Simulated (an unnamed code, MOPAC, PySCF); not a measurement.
Noncovalent pair: H2 (SMILES [H][H]) (first 2 atoms) with C3H6O (SMILES CC(C)=O); geometry from B3LYP-D3(BJ)/def2-TZVP, rigid monomers moved along the line of their centres of mass till H2···O6 is 2.96 Å.
(charge 0, multiplicity 1):
```xyz
12

H     -0.3482    -0.2317    -0.3703
H     -0.2552    -0.4321     0.3424
C      0.5392    -0.2334     5.5217
C      0.3496     0.0657     4.0514
C      0.4116     1.5215     3.6470
O      0.1582    -0.8141     3.2438
H      1.5306     0.0959     5.8437
H     -0.1882     0.3216     6.1193
H      0.4312    -1.2999     5.7034
H      0.3135     1.6176     2.5686
H     -0.3905     2.0778     4.1391
H      1.3534     1.9674     3.9760
```

Interaction energies are E(AB) − E(A) − E(B) at the monomers' geometry in the complex; basis-set methods are counterpoise corrected. Rows marked so take none.

Frozen-core correlation. Rows in 3-21G, 6-311+G**, 6-31G*, STO-3G carry no dispersion term and start afresh at each structure (6-31G* with six Cartesian d functions). The state that PM3, PM6, PM7 reach isn't checked; PM7 holds dispersion and hydrogen-bond terms.

Programs: unnamed code; MOPAC for PM3, PM6, PM7 (differences of heats of formation); PySCF for 3-21G rows, 6-311+G** rows, 6-31G* rows, STO-3G rows, the dispersion terms. Each number belongs to the level named beside it.

Other levels give for the interaction energy: PBE/def2-TZVPPD -27.8; B3LYP/def2-TZVPPD -13.1; B3LYP-D3(BJ)/def2-TZVPPD -29.0; wB97M-V/def2-TZVPPD -29.3; CCSD(T)/aug-cc-pVDZ -26.9 meV.

Task: What do these common cheap choices give for the same quantity: PM3, PM6, PM7, HF/STO-3G (no counterpoise), B3LYP/3-21G (no counterpoise), B3LYP/6-31G*, B3LYP/6-311+G** (no counterpoise), M06-2X/6-31G* (no counterpoise)?

Result: PM3 -3.5; PM6 -3.9; PM7 -7.7; HF/STO-3G (no counterpoise) -8.7; B3LYP/3-21G (no counterpoise) -62.9; B3LYP/6-31G* -9.5; B3LYP/6-311+G** (no counterpoise) -14.1; M06-2X/6-31G* (no counterpoise) -45.4 meV. They span -62.9 to -3.5 meV.
